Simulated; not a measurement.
All-electron atom: the gold ion Au2+ in [Xe] 4f14 5d9. Calculated with a radial shooting solver on a logarithmic mesh with Libxc functionals: Dirac Kohn-Sham, LDA (Slater exchange, Perdew-Wang correlation), spin-unpolarised, spherical densities, finite nucleus; open shells fill j = l - 1/2 first; Fermi nuclear charge, rms radius 5.4371 fm.

Radial electron density D(r) = 4 pi r^2 rho(r):

r (bohr)  D(r) (e/bohr)
0.002142          30.83
0.002903          44.94
0.003934          62.77
0.005332          82.82
0.007226          101.4
0.009793          112.9
0.01327           113.1
0.01799           104.9
0.02438           102.0
0.03304           118.2
0.04478           142.5
0.06068           142.0
0.0829            118.5
0.1124            123.4
0.1523            136.0
0.2064            97.72
0.2797            75.98
0.3791            89.13
0.5137            62.11
0.6962            30.21
0.9436            21.10
1.279             13.64
1.733             5.950
2.349             1.774
3.183            0.3133
4.314           0.02473
5.847         0.0006295

D(r) has 4 maxima, at r = 0.0114, 0.0521, 0.144, 0.376 bohr, and minima at 0.0223, 0.0927, 0.267 bohr, inside which lie 2.02, 11.05, 30.08 electrons.

Run time: the run behind this took 0.18 s of wall time on one thread (processor not recorded).
